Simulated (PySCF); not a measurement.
Ionisation energy of At by level of theory

At [Xe] 4f14 5d10 6s2 6p5 [6p1/2^2 6p3/2^3, M_J = 3/2] → At⁺ [Xe] 4f14 5d10 6s2 6p4 [6p1/2^2 6p3/2^2, M_J = 2], as a difference of total energies. Computed with PySCF 2.14 in x2c-TZVPall-2c with one added diffuse shell each of s, p, d, f type (12s12p10d4f, 126 functions), with the two-component X2C-1e Hamiltonian. Correlated levels: [Kr] 4d10 4f14 frozen; the 24 highest virtual spinors dropped. "Screened" scales the spin-orbit matrix elements by Boettger's factors to mimic the two-electron term; Breit and QED terms are absent.

| method | ionisation energy (eV) |
| --- | --- |
| GHF (spin-free) | 8.976 |
| GMP2 (spin-free) | 9.811 |
| GHF (screened spin-orbit) | 8.278 |
| GMP2 (screened spin-orbit) | 9.132 |

Task: How much does correlation contribute at GMP2 (screened spin-orbit)?

Result: 9.132 − (8.278) = 0.854 eV, measured against GHF (screened spin-orbit).

The spin-free rows relax to the high-spin LS determinant and lack the spin-orbit shift.

Errors of the correlated levels include the incompleteness of this basis and the frozen core.

The labels give the starting determinants; with spin-orbit coupling the two ends relaxed to ⟨J²⟩ = 3.76, ⟨L²⟩ = 2.29, ⟨S²⟩ = 1.04 and ⟨J²⟩ = 6.03, ⟨L²⟩ = 3.07, ⟨S²⟩ = 1.85.

For comparison: 9.318 eV (measured; NIST Atomic Spectra Database, ionization energies).
